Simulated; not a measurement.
Reactions of BH$_{7}$SiSn (`[BH2][SnH2][SiH3]`).

Gas-phase electronic energies from the program, PBE0-D4/def2-TZVP geometries. CCSD(T)/CBS is the MP2 limit (def2-TZVPP, def2-QZVPP) plus CCSD(T) − MP2 in def2-TZVPP, frozen cores. DFT in def2-TZVPP. def2 core potentials past Kr. For Ge, Se, Sn, Te outer-core shells are correlated without core-valence functions, which leaves a few kJ/mol of doubt a bond. Scalar relativity is left out up to krypton. One conformer a species, not always the lowest.

| reaction | PBE-D4 (eV) |
| --- | --- |
| `[BH2][SnH2][SiH3]` + H₂Te → `B[TeH]` + `[SiH3][SnH3]` | -0.96 |
| `[BH2][SnH2][SiH3]` + `CBS` → `BSBC` + `[SiH3][SnH3]` | -0.84 |
| `[BH2][SnH2][SiH3]` + `CCO` → `BOCC` + `[SiH3][SnH3]` | -1.65 |
| `[BH2][SnH2][SiH3]` + `CC(O)[SeH]` → `B[Se]C(C)O` + `[SiH3][SnH3]` | -1.34 |
| `[BH2][SnH2][SiH3]` + `F[SiH2][SeH]` → `B[Se][SiH2]F` + `[SiH3][SnH3]` | -0.99 |
| `[BH2][SnH2][SiH3]` + `C[NH][GeH3]` → `B[N](C)[GeH3]` + `[SiH3][SnH3]` | -1.73 |

(1) Give the CCSD(T)/CBS values in the same order. (An estimate is asked.)

Largest T1 diagnostic: 0.015, for `B[TeH]`.

Answers

(1) The calculation gave: -0.90, -0.81, -1.63, -1.23, -0.96, -1.70 eV.

Wall times of runs on species here (3 to 12 atoms): PBE-D4/def2-TZVPP single point (14 runs), 0.3 to 4.5 s each on 2 to 4 threads; CCSD(T)/def2-QZVPP single point (2 runs), 3 s to 7.5 min each on 2 threads. They ran on various AMD EPYC, Arm Neoverse and Intel Xeon processors (where recorded). Some hosts were shared, so the times are rough. The program was a development build.
